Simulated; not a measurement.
Question: Charge is removed step by step from the 3s1/2 level of the radium ion Ra65+, starting from [Ar] 3d5. Level of theory: Dirac Kohn-Sham, PBE, spin-unpolarised, spherical densities, finite nucleus; open shells fill j = l - 1/2 first; Fermi nuclear charge, rms radius 5.7211 fm (a radial shooting solver on a logarithmic mesh with Libxc functionals). At the starting occupation the eigenvalue is -8926.4 eV. Estimate the energy to remove one whole electron from this level, the eigenvalue at the end, and how far E(n) bends from a straight line.

Answer: Delta-SCF 9002.9 eV; final eigenvalue -9079.5 eV; the deviation from the straight line is -19.142 eV at 0.5 electron removed, the largest on the grid computed. Slater's transition state (half an electron removed) gives 9002.9 eV. Integrating minus the eigenvalue over the occupation (Janak's theorem) gives 9002.9 eV. The mean slope of the eigenvalue, de/dn, is 153 eV per electron.

Run times: 5 timed runs behind this took 0.09 s of wall time each, on one thread (processor not recorded).
